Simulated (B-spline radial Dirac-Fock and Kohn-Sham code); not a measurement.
**Elastic scattering of 1.4 keV electrons by the Lv atom**

Level of theory: relativistic (Dirac) partial waves in the static field of the Dirac-Fock atom with Furness-McCarthy exchange, without polarisation or absorption potentials; a B-spline atomic structure program.

```csv
θ (°),dσ/dΩ (a₀²/sr),Sherman function
0,277,0.000
10,18.3,0.005
20,2.58,0.006
30,0.818,-0.081
40,0.397,-0.019
50,0.341,0.193
60,0.188,0.259
70,0.0410,-0.377
80,0.121,-0.293
90,0.249,0.000
100,0.162,0.169
110,0.0124,0.447
120,0.0916,-0.398
130,0.262,-0.190
140,0.187,-0.151
150,0.00505,-0.546
160,0.221,0.021
170,0.842,0.002
180,1.19,0.000
```

The total elastic cross section is 11.6 a₀², the first transport cross section 2.31 a₀² and the second, weighted with (3/2) sin²θ, 2.45 a₀². The mean deflection is ⟨1 − cos θ⟩ = 0.198, and 8.9 % of the collisions scatter beyond 90°.

On this grid of angles the cross section has minima near 70°, 110°, 150°, from interference among the few low partial waves with large phase shifts.

Phase shifts modulo π (rad) for κ = −1 to −5: 0.636, 1.144, -1.030, -0.054, 1.077.

Values without a named source are computed, but for edge energies of neutral atoms, which are taken from tables.
